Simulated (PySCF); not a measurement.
Inner-shell spinors of the heavy atoms in SMILES FCC=[Se], C2H3FSe

Atoms are numbered as in `[F:1][CH2:2][CH:3]=[Se:4]`. Hydrogens are named by the atom that carries them.

Calculated values (PySCF integrals, density fitting): core levels, PBE0/pcJ-1 (dyall-v2z on Se), no solvent, Gaussian nuclear model, structure from PBE0-D3(BJ)/def2-SVP.

Spinor energies are not binding energies: they lack relaxation and carry the functional's self-interaction error, while the splittings of deep shells compare well with spectra.

Problem. List the spinor energies −ε of Se4 between 25 eV and 9 keV with their spin–orbit splittings (two-component X2C with spin–orbit coupling (screened-nuclear two-electron part)).

Solution. 
```csv
shell,−ε (eV),splitting (eV)
2s,1627.1,
2p1/2,1457.8,41.62
2p3/2,1416.2,
3s,221.66,
3p1/2,163.39,5.97
3p3/2,157.42,
3d3/2,57.01,0.90
3d5/2,56.10,
```

Problem. What binding energies does ΔSCF with one localised hole give?

Solution. 
| atom | line | binding energy (eV) | −ε less binding energy (eV) | partner line (eV) |
| --- | --- | --- | --- | --- |
| Se4 | 3d5/2 | 61.27 | -5.16 | 3d3/2 62.17 |

−ε falls short of the binding energy where the functional's self-interaction lifts the orbital by more than relaxation lowers the ion. The partner line adds the orbital splitting. Absolute values are off by a few eV, shifts between compounds are better.

Run time: the PySCF run behind this (7 atoms in its input) took 78 s of wall time on one thread of Arm Neoverse N1, with a peak memory of 0.93 GiB. The host was shared, so the time is rough.
